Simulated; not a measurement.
Ac LXXXIII, configuration [He] 2s2 2p3. All-electron calculation, non-relativistic Kohn-Sham, LDA (Slater exchange, Perdew-Wang correlation), spin-unpolarised, spherical densities, point nucleus; relativity is left out, which matters for an element this heavy. Program: a radial shooting solver on a logarithmic mesh with Libxc functionals.

Radial electron density D(r) = 4 pi r^2 rho(r):

r (bohr),D(r) (e/bohr)
0.0006843,2.586
0.0007532,3.095
0.0008291,3.700
0.0009127,4.417
0.001005,5.265
0.001106,6.265
0.001217,7.442
0.00134,8.823
0.001475,10.44
0.001611,12.15
0.001773,14.30
0.001952,16.78
0.002148,19.63
0.002365,22.89
0.002603,26.58
0.002865,30.74
0.003154,35.37
0.003472,40.50
0.003821,46.10
0.004207,52.15
0.00463,58.59
0.005097,65.33
0.00561,72.23
0.006176,79.14
0.006798,85.84
0.007483,92.08
0.008237,97.60
0.009067,102.1
0.009981,105.3
0.01099,107.0
0.012,107.0
0.01321,105.3
0.01454,101.9
0.016,96.88
0.01761,90.79
0.01939,84.12
0.02134,77.56
0.02349,71.84
0.02586,67.64
0.02846,65.46
0.03133,65.52
0.03449,67.64
0.03796,71.26
0.04179,75.45
0.046,79.03
0.05063,80.81
0.05574,79.83
0.06135,75.56
0.06753,68.06
0.07434,58.00
0.08183,46.48
0.08936,35.77
0.09836,25.06
0.1083,16.21
0.1192,9.607
0.1312,5.175
0.1444,2.511
0.159,1.086
0.175,0.4143
0.1926,0.1376
0.212,0.03929
0.2334,0.009495

D(r) has 2 maxima, at r = 0.0115, 0.0515 bohr, and minima at 0.0299 bohr, inside which lie 2.26 electrons.

Cost: the calculation behind this took 0.04 s of wall time on one thread (processor not recorded).
